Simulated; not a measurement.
Question: Name a neutral molecule of Al, C, Cl, P and H with size of the dipole moment (PBE/def2-TZVPP) between 4.60 and 4.90 D and size of the dipole moment (ωB97M-V/def2-TZVPP) between 4.95 and 5.25 D (PBE0-D4/def2-TZVP geometry).

Answer: `[CH3][Al-]([PH3+])([Cl])[Cl]` (4.87 D, 4.99 D). Other molecules can fit too; these were computed, each in one conformer that needn't be the lowest.

Wall time of a run on this molecule: PBE0-D4/def2-TZVP vibrational analysis, 3.2 min. It ran on 4 threads of Arm Neoverse V2. Shared host; development build.
